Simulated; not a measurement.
Input:
A basis named .json is the Basis Set Exchange file of that set.

Input:
```yaml
crystal:
  periodic: [false, false, false]
  atoms:
    - {symbol: K, position_ang: [-0.00000000, -0.00000000, -1.27568737]}
    - {symbol: Cl, position_ang: [0.00000000, 0.00000000, 1.42576824]}
basis:
  gaussian:
    orbitals: def2-TZVPPD.json
magnetization: {spin_polarized: true, initial_magnetization: 2}
correlation: {method: ccsd_t, electrons: outside_noble_gas}
```

Question: Which total energy does the run end on?

Answer: -1058.80085 Eh (CCSD(T)/def2-TZVPPD). The basis has 87 functions.

This state (charge 0, triplet) is run at the relaxed geometry of the species with charge 0 and multiplicity 1, and is a spin state other than that species' own.
